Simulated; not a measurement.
Consider the homolysis of the S–Si bond: `C[Si@@H](Cl)S[Si@@H](F)Cl` → `F[SiH]([S])Cl`• + `C[SiH]Cl`•.

Gas-phase electronic energies from the program, PBE0-D4/def2-TZVP geometries. CCSD(T)/CBS adds triple-zeta CCSD(T) − MP2 to the extrapolated MP2 energy (def2 sets, frozen cores). Functionals use def2-TZVPP. B3LYP here is the variant with VWN-RPA as its local correlation; programs differ in this. Open shells (•) are unrestricted, without spin–orbit coupling. Each species was taken in one conformer, which may not be the lowest.

CCSD(T)/CBS gives +97.0 kcal/mol.

Q: Another level gave +93.2 kcal/mol. Which?
A. ωB97M-V/def2-TZVPP
B. HF/def2-TZVPP
C. B3LYP-D4/def2-TZVPP
D. CCSD(T)/def2-TZVPP

A: D. CCSD(T)/def2-TZVPP 93.2, B3LYP-D4 90.9, ωB97M-V 97.2, HF/def2-TZVPP 66.0 kcal/mol.

Largest T1 diagnostic among the species: 0.012.

From PBE to PBE0 (25 % exact exchange), in def2-TZVPP and without D4, ΔE moves by +1.4 kcal/mol. In def2-TZVPP, CCSD(T) changes the Hartree–Fock value by +27.2 kcal/mol (the triples alone add +3.0 kcal/mol) and MP2 changes it by +32.8 kcal/mol; breaking electron pairs costs correlation energy, which Hartree–Fock lacks.

CCSD(T)/CBS has its own doubt, a few kJ/mol and more with outer-core shells, so smaller differences from it don't rank the levels.

Wall times of runs on species here (5 to 12 atoms): PBE0-D4/def2-TZVPP single point (3 runs), 2.1 to 22 s each on 2 threads, plus one NVIDIA H100 GPU for one of the runs; PBE0-D4/def2-TZVP vibrational analysis (2 runs), 68 s to 2.6 min each on 2 threads. The processor was AMD EPYC 7R13 (where recorded). Some hosts and some GPUs were shared, so the times are rough. The program was a development build.
